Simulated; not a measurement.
Input (revPBE/def2-TZVPD):

Input:
```yaml
crystal:
  periodic: [false, false, false]
  atoms:
    - {symbol: Si, position_ang: [-0.11768637, -0.23258415, -0.42092870]}
    - {symbol: Cl, position_ang: [2.20991103, 0.08069754, 0.41486555]}
    - {symbol: Cl, position_ang: [-2.14588497, 0.04289548, 0.01045670]}
    - {symbol: H, position_ang: [0.45605235, 0.93973109, 0.48026969]}
    - {symbol: H, position_ang: [0.10311367, 0.21536551, -1.81774620]}
basis:
  gaussian:
    orbitals: def2-TZVPD
hamiltonian:
  xc: {name: revPBE}
magnetization: {spin_polarized: true, initial_magnetization: 2}
output: {forces: true}
```

End of the output:

```
mean field evaluation 1: about -32948.0175 eV, gradient 1.1e1 eV
mean field evaluation 2: about -32947.6549 eV, gradient 1.4e1 eV
mean field evaluation 4: about -32948.9669 eV, gradient 1.4e0 eV
mean field evaluation 8: about -32948.9686 eV, gradient 9.3e-2 eV
mean field evaluation 16: about -32948.9687 eV, gradient 4.0e-5 eV
mean field -32948.96867506 eV, -1210.8522651954 hartree, gradient 4.0e-5 eV, S^2 2.004132; 0 other end points of the search recorded, 0 dependent functions left out
the calculation of the forces begins
reference -32948.96875689 eV, -1210.8522682025 hartree; 26, 24 occupied and 127, 129 virtual orbitals, 937 factors
Total energy: -32948.96875689 eV, -1210.8522682025 hartree
Atom 0 at    -0.117686    -0.232584    -0.420929 Å, force     0.252464    -0.286465     0.149434 eV/Å
Atom 1 at     2.209911     0.080698     0.414866 Å, force    -0.135329    -0.017805    -0.044479 eV/Å
Atom 2 at    -2.145885     0.042895     0.010457 Å, force    -0.219148     0.041344     0.049837 eV/Å
Atom 3 at     0.456052     0.939731     0.480270 Å, force     0.064922     0.162063     0.107213 eV/Å
Atom 4 at     0.103114     0.215366    -1.817746 Å, force     0.037092     0.100863    -0.262004 eV/Å
Dipole moment:    -0.062202    -0.010245    -0.117926 e Å
```
